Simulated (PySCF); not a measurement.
C2H5Se, charge -1, singlet, geometry from GFN2-xTB (a state made from the parent by changing its charge) (in this run its highest filled SCF level lies above zero, so its values depend strongly on the basis, on diffuse functions most of all). Base run: DF-PBE0/aug-cc-pVDZ in PySCF.

PySCF was given this input:
```python
from pyscf import gto, scf, dft

mol = gto.Mole()
mol.atom = '''
    C    -2.04914420   -0.45445315    0.14806888
    C    -0.64124593   -1.00220188    0.21913453
    Se    0.71337818    0.37887409   -0.09588612
    H    -2.23218711   -0.02019261   -0.83311408
    H    -2.77920323   -1.24914349    0.32796763
    H    -2.18435615    0.32680510    0.89383038
    H    -0.48249987   -1.77457165   -0.53654602
    H    -0.43427087   -1.42468630    1.20476971
'''
mol.basis = 'aug-cc-pvdz'
mol.charge = -1
mol.verbose = 4
mol.symmetry = True
mol.build()

mf = dft.RKS(mol)
mf.xc = 'pbe0'
mf = mf.density_fit(auxbasis='def2-universal-jkfit')
mf.kernel()
mf.analyze()
```

Each row names what was changed in the base input (with any setting that the change needs).

```csv
change,ΔE vs base (eV),point group used,SCF cycles
base,0.00,Cs,11
symmetry = off,0.00,C1,11
irrep_nelec = A':40 A":12,8.51,Cs,14
irrep_nelec = A':36 A":16,9.95,Cs,11
```
